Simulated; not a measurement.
Reaction (formal exchange of groups at the Si–N bond): `N[SiH2]N` + `O=CO` → `N[SiH2]C(=O)O` + NH₃

Gas-phase electronic energies from the program, PBE0-D4/def2-TZVP geometries. CCSD(T)/CBS adds triple-zeta CCSD(T) − MP2 to the extrapolated MP2 energy (def2 sets, frozen cores). This one scheme is used for every species. Functionals use def2-TZVPP. One conformer a species, not always the lowest.

CCSD(T)/CBS gives +16.3 kcal/mol.

Q: Another level gave +17.0 kcal/mol. Which?
A. PBE0-D4/def2-TZVPP
B. HF/def2-TZVPP
C. PBE-D4/def2-TZVPP
D. B2PLYP/def2-TZVPP

A: D. B2PLYP 17.0, PBE-D4 14.2, HF/def2-TZVPP 20.2, PBE0-D4 15.8 kcal/mol.

Largest T1 diagnostic among the species: 0.016.

In def2-TZVPP, CCSD(T) changes the Hartree–Fock value by −3.8 kcal/mol (the triples alone add −0.8 kcal/mol) and MP2 changes it by −2.9 kcal/mol. From PBE to PBE0 (25 % exact exchange), in def2-TZVPP and without D4, ΔE moves by +1.6 kcal/mol.

CCSD(T)/CBS has its own doubt, a few kJ/mol and more with outer-core shells, so smaller differences from it don't rank the levels.

Wall times of runs on species here (4 to 10 atoms): PBE-D4/def2-TZVPP single point (4 runs), 1.1 to 2.3 s each on 2 to 4 threads; PBE0-D4/def2-TZVP vibrational analysis (3 runs), 7.5 to 53 s each on 2 threads. They ran on various AMD EPYC and Arm Neoverse processors. The hosts were shared, and the program was a development build.
